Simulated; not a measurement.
Ideal-gas functions of CH5GeO (`[CH2][GeH2][OH]`) radical at 600 K and 1 bar, from a frequency run at PBE0-D4/def2-TZVP.

Molar mass 105.66 g/mol, point group Cs (symmetry number 1), electronic degeneracy 2, moments of inertia 36.194, 75.247, 105.098 u Å². Harmonic wavenumbers (cm⁻¹, unscaled): 45, 168, 206, 456, 569, 644, 666, 673, 712, 821, 891, 935, 1372, 2100, 2117, 3155, 3266, 3907.

Use S(trans) = R[1.5 ln M + 2.5 ln T − 1.1517]; rotational temperatures θ = 24.2544 K / I; S(rot) = R[ln(√π/σ · √(T³/θAθBθC)) + 1.5]; for each mode x = 1.438777 ν̃/T, S = R[x/(eˣ − 1) − ln(1 − e⁻ˣ)] and H = RT x/(eˣ − 1); 1 cm⁻¹ = 0.0119627 kJ/mol; R = 8.31446 J/(mol·K).

Task: By hand: the entropy, in J/(mol·K).

Result: Translation 181.5. Rotation: θ = 0.6701, 0.3223, 0.2308 K, giving 109.5. Vibration, mode by mode: 26.83, 15.93, 14.26, 7.97, 6.35, 5.48, 5.25, 5.18, 4.81, 3.91, 3.42, 3.15, 1.37, 0.33, 0.32, 0.04, 0.03, 0.01, in all 104.6. Electronic 5.8. Sum 401.4 J/(mol·K).

Task: By hand: H − E and G − E in kJ/mol, counted from the electronic energy.

Result: Zero-point energy ½ × 22703 × 0.0119627 = 135.8; thermal vibration 31.1; translation, rotation and pV give 4 RT = 20.0. H − E = 186.9 kJ/mol, and G − E = 186.9 − 600 × 401.4/1000 = -53.9 kJ/mol.

Vibration gives 26 % of the entropy, 26.8 J/(mol·K) of it from the mode under 150 cm⁻¹: soft modes count most, and the harmonic formula is weakest for them. The sum counts one conformer and one mirror image; others add a mixing term.

Wall-clock times of runs on this molecule (8 atoms): PBE0-D4/def2-TZVP vibrational analysis, 69 s; PBE0-D4/def2-TZVP relaxation, 1.9 min. They ran on 4 threads of Arm Neoverse V1. The hosts were shared, so the times are rough. The program was a development build.
